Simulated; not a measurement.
Q: Predict a relaxed structure of Cu2(guanMe)2 (C₁₀H₂₄Cu₂N₆), charge 0, singlet, at r2SCAN-D4/def2-SVP.

A: 
| atom | x (Å) | y (Å) | z (Å) |
| --- | --- | --- | --- |
| Cu1 | -1.128 | 0.291 | 0.260 |
| N2 | -0.936 | -0.682 | 1.852 |
| C3 | -2.055 | -1.424 | 2.405 |
| C4 | 0.302 | -0.903 | 2.320 |
| N5 | 0.470 | -1.402 | 3.610 |
| C6 | 1.409 | -2.460 | 3.899 |
| C7 | -0.288 | -0.887 | 4.726 |
| N8 | 1.380 | -0.650 | 1.562 |
| C9 | 2.654 | -0.367 | 2.198 |
| Cu10 | 1.126 | -0.298 | -0.263 |
| N11 | 0.735 | 0.092 | -2.055 |
| C12 | 1.338 | -0.678 | -3.128 |
| C13 | -0.303 | 0.900 | -2.321 |
| N14 | -0.469 | 1.403 | -3.610 |
| C15 | 0.642 | 1.926 | -4.369 |
| C16 | -1.761 | 1.428 | -4.254 |
| N17 | -1.181 | 1.231 | -1.363 |
| C18 | -1.939 | 2.464 | -1.476 |
| H19 | -2.653 | -0.835 | 3.128 |
| H20 | -1.734 | -2.349 | 2.917 |
| H21 | -2.740 | -1.712 | 1.591 |
| H22 | 2.262 | -2.124 | 4.521 |
| H23 | 1.804 | -2.867 | 2.960 |
| H24 | 0.902 | -3.280 | 4.441 |
| H25 | 0.395 | -0.593 | 5.546 |
| H26 | -0.845 | 0.006 | 4.411 |
| H27 | -1.009 | -1.622 | 5.137 |
| H28 | 3.162 | 0.446 | 1.653 |
| H29 | 3.346 | -1.232 | 2.191 |
| H30 | 2.537 | -0.045 | 3.248 |
| H31 | 2.286 | -0.241 | -3.498 |
| H32 | 0.663 | -0.789 | -3.996 |
| H33 | 1.580 | -1.689 | -2.761 |
| H34 | 0.406 | 2.942 | -4.737 |
| H35 | 0.899 | 1.302 | -5.247 |
| H36 | 1.528 | 1.996 | -3.723 |
| H37 | -2.485 | 0.870 | -3.646 |
| H38 | -2.149 | 2.454 | -4.407 |
| H39 | -1.700 | 0.941 | -5.246 |
| H40 | -2.979 | 2.306 | -1.821 |
| H41 | -2.005 | 2.945 | -0.486 |
| H42 | -1.466 | 3.184 | -2.168 |
Point group D2 (tolerance 0.1 Å). This is one stationary point.

Single mean-field runs in def2-SVP are fitted with def2-universal-jkfit.

The r2SCAN-D4/def2-SVP relaxation behind this (42 atoms in its input) took 56 s on one NVIDIA H100 GPU, with 2 threads of AMD EPYC 7R13. The command was `dft run in.yaml --threads 2 --pin off --events-out ev --progress --plain --max-ram 31744MiB --backend cuda --devices 0, --max-vram 18GiB`. The host and GPU were shared, so the time is rough. The program was a development build.
